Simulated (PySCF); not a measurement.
Isomers of C6H14Ge, mass 160.031 u with the commonest isotopes. The calculation used PBE0-D3(BJ)/def2-SVP geometry optimisation, gas phase (PySCF). One conformer each, none proved a minimum here; rigid rotors.

Question: Order these by out-of-plane moment Σ m c² = (Ia + Ib − Ic)/2, smallest first.
A. `[CH3:1][CH2:2][C@H:3]1[CH2:4][CH2:5][CH2:6][GeH2:7]1` with C1–C2–C3–C4 176°, C2–C3–C4–C5 165°, C3–C4–C5–C6 -53°, C4–C5–C6–Ge7 37°, C5–C6–Ge7–C3 -13°
B. `[CH3:1][CH:2]([CH3:3])[GeH:4]1[CH2:5][CH2:6][CH2:7]1` with C1–C2–Ge4–C5 164°, C2–Ge4–C5–C6 -131°, Ge4–C5–C6–C7 20°, C5–C6–C7–Ge4 -20°, C2–Ge4–C7–C6 133°
C. `[CH3:1][GeH:2]1[CH2:3][CH2:4][CH2:5][CH2:6][CH2:7]1` with C1–Ge2–C3–C4 -74°, Ge2–C3–C4–C5 -56°, C3–C4–C5–C6 67°, C4–C5–C6–C7 -67°
D. `[CH2:1]=[C:2]([CH3:3])[C@@H:4]([CH3:5])[CH2:6][GeH3:7]` with C1–C2–C4–C5 120°, C2–C4–C6–Ge7 52°
E. `[CH3:1][Ge:2]1([CH3:3])[CH2:4][CH2:5][CH2:6][CH2:7]1` with C1–Ge2–C4–C5 -131°, Ge2–C4–C5–C6 38°, C4–C5–C6–C7 -52°, C5–C6–C7–Ge2 37°

Answer: A (19.02 u·Å²), D (60.35 u·Å²), C (62.66 u·Å²), B (63.04 u·Å²), E (81.83 u·Å²).

Question: Order these by rotational constant B, largest first.
A. `[CH2:1]=[C:2]([CH3:3])[C@@H:4]([CH3:5])[CH2:6][GeH3:7]` with C1–C2–C4–C5 120°, C2–C4–C6–Ge7 52°
B. `[CH3:1][Ge:2]1([CH3:3])[CH2:4][CH2:5][CH2:6][CH2:7]1` with C1–Ge2–C4–C5 -131°, Ge2–C4–C5–C6 38°, C4–C5–C6–C7 -52°, C5–C6–C7–Ge2 37°
C. `[CH3:1][CH:2]([CH3:3])[GeH:4]1[CH2:5][CH2:6][CH2:7]1` with C1–C2–Ge4–C5 164°, C2–Ge4–C5–C6 -131°, Ge4–C5–C6–C7 20°, C5–C6–C7–Ge4 -20°, C2–Ge4–C7–C6 133°
D. `[CH3:1][GeH:2]1[CH2:3][CH2:4][CH2:5][CH2:6][CH2:7]1` with C1–Ge2–C3–C4 -74°, Ge2–C3–C4–C5 -56°, C3–C4–C5–C6 67°, C4–C5–C6–C7 -67°

Answer: D (1500 MHz), B (1456 MHz), C (1239 MHz), A (1019 MHz).

Question: Order these by rotational constant C, largest first.
A. `[CH3:1][Ge:2]1([CH3:3])[CH2:4][CH2:5][CH2:6][CH2:7]1` with C1–Ge2–C4–C5 -131°, Ge2–C4–C5–C6 38°, C4–C5–C6–C7 -52°, C5–C6–C7–Ge2 37°
B. `[CH3:1][GeH:2]1[CH2:3][CH2:4][CH2:5][CH2:6][CH2:7]1` with C1–Ge2–C3–C4 -74°, Ge2–C3–C4–C5 -56°, C3–C4–C5–C6 67°, C4–C5–C6–C7 -67°
C. `[CH2:1]=[C:2]([CH3:3])[C@@H:4]([CH3:5])[CH2:6][GeH3:7]` with C1–C2–C4–C5 120°, C2–C4–C6–Ge7 52°
D. `[CH3:1][CH:2]([CH3:3])[GeH:4]1[CH2:5][CH2:6][CH2:7]1` with C1–C2–Ge4–C5 164°, C2–Ge4–C5–C6 -131°, Ge4–C5–C6–C7 20°, C5–C6–C7–Ge4 -20°, C2–Ge4–C7–C6 133°
E. `[CH3:1][CH2:2][C@H:3]1[CH2:4][CH2:5][CH2:6][GeH2:7]1` with C1–C2–C3–C4 176°, C2–C3–C4–C5 165°, C3–C4–C5–C6 -53°, C4–C5–C6–Ge7 37°, C5–C6–Ge7–C3 -13°

Answer: A (1392 MHz), B (1256 MHz), D (1165 MHz), E (995.2 MHz), C (870.5 MHz).

| SMILES | point group | Ia (u·Å²) | Ib (u·Å²) | Ic (u·Å²) | κ | μa (D) | μb (D) | μc (D) |
| --- | --- | --- | --- | --- | --- | --- | --- | --- |
| [CH3][Ge]1([CH3])[CH2]CC[CH2]1 | C2 | 179.80 | 347.01 | 363.15 | -0.91 | 0.28 | 0.00 | 0.00 |
| C=C(C)[C@@H](C)[CH2][GeH3] | C1 | 205.32 | 495.96 | 580.59 | -0.81 | 0.83 | 0.66 | 0.36 |
| [CH3][GeH]1[CH2]CCC[CH2]1 | near Cs | 190.71 | 336.99 | 402.39 | -0.65 | 0.38 | 0.00 | 0.39 |
| CC[C@H]1CC[CH2][GeH2]1 | C1 | 193.55 | 352.32 | 507.82 | -0.46 | 0.08 | 0.65 | 0.06 |
| C[CH](C)[GeH]1[CH2]C[CH2]1 | C1 | 152.12 | 407.95 | 433.99 | -0.93 | 0.59 | 0.36 | 0.04 |

Time and hardware: 5 timed runs behind this (PBE0-D3(BJ)/def2-SVP geometry optimisation; inputs of 21 atoms) took 2.2 to 6.6 min of wall time each (median 2.7 min), on one thread of Arm Neoverse N1 or Intel Xeon at 2.7 GHz (where recorded). Some hosts were shared, so the times are rough.
